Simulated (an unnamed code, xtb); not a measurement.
Species: P2H3, charge 0, multiplicity 2. It need not be the lowest isomer of its formula. SMILES: [PH]P

Atoms: P1, P2, H3, H4, H5. Bonds: P1-P2, P1-H3, P2-H4, P2-H5.

Optimised bond lengths (Å) and angles (degrees) at several levels: GFN2-xTB with xtb; HF/def2-TZVP with the unnamed code; PBE/def2-TZVP with the unnamed code; B3LYP-D3(BJ)/def2-TZVP with the unnamed code; wB97X-V/def2-TZVP with the unnamed code.

```csv
coordinate,GFN2-xTB,HF/def2-TZVP,PBE/def2-TZVP,B3LYP-D3(BJ)/def2-TZVP,wB97X-V/def2-TZVP
P1-P2,2.126,2.203,…,2.189,2.167
P1-H3,1.400,1.409,…,1.424,1.421
P2-H4,1.396,1.406,…,1.419,1.416
P2-H5,1.392,1.404,…,1.416,1.414
P2-P1-H3,92.3,93.7,…,92.0,92.2
P1-P2-H4,98.4,99.0,…,100.1,99.8
P1-P2-H5,95.7,97.1,…,97.1,97.4
H4-P2-H5,93.1,96.1,…,95.5,95.7
```

**Question.** Some entries are withheld; supply them.

**Answer.** 
- P1-P2, PBE/def2-TZVP: 2.184
- P1-H3, PBE/def2-TZVP: 1.437
- P2-H4, PBE/def2-TZVP: 1.432
- P2-H5, PBE/def2-TZVP: 1.428
- P2-P1-H3, PBE/def2-TZVP: 91.3
- P1-P2-H4, PBE/def2-TZVP: 100.6
- P1-P2-H5, PBE/def2-TZVP: 97.2
- H4-P2-H5, PBE/def2-TZVP: 95.2
